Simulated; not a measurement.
Program: an electronic-structure code. Geometries: PBE0-D4/def2-TZVP. ΔE: electronic, gas phase. CBS: MP2 limit from def2 TZ/QZ plus the TZ coupled-cluster correction, frozen cores. This one scheme is used for every species. Functionals use def2-TZVPP. Each species was taken in one conformer, which may not be the lowest.

`CB([SiH3])BS` + NH₃ → `NBS` + `CB[SiH3]`  (cleavage of the B–B bond)

CCSD(T)/CBS gives -107.1 kJ/mol.

Problem. Another level gave -108.2 kJ/mol. Which?
A. B2PLYP/def2-TZVPP
B. PBE0/def2-TZVPP
C. HF/def2-TZVPP
D. PBE/def2-TZVPP

Solution. B. PBE0 -108.2, B2PLYP -115.2, PBE -102.7, HF/def2-TZVPP -130.3 kJ/mol.

Largest T1 diagnostic among the species: 0.014.

From PBE to PBE0 (25 % exact exchange), in def2-TZVPP and without D4, ΔE moves by −5.5 kJ/mol. The D4 term adds +7.9 kJ/mol with B3LYP and +5.0 kJ/mol with PBE0; it sums over pairs of atoms, weighted by their polarisabilities, and B3LYP, whose exchange is more repulsive, gets the larger term.

B3LYP here is the variant with VWN-RPA as its local correlation; programs differ in this.

CCSD(T)/CBS has its own doubt, a few kJ/mol and more with outer-core shells, so smaller differences from it don't rank the levels.

Wall times of runs on species here (4 to 13 atoms): PBE0-D4/def2-TZVPP single point (4 runs), 0.46 to 4.1 s each on 2 to 4 threads; PBE0-D4/def2-TZVP vibrational analysis (3 runs), 7.5 s to 1.8 min each on 2 threads. They ran on AMD EPYC 7R13 or Arm Neoverse V1 (where recorded). Some hosts were shared, so the times are rough. The program was a development build.
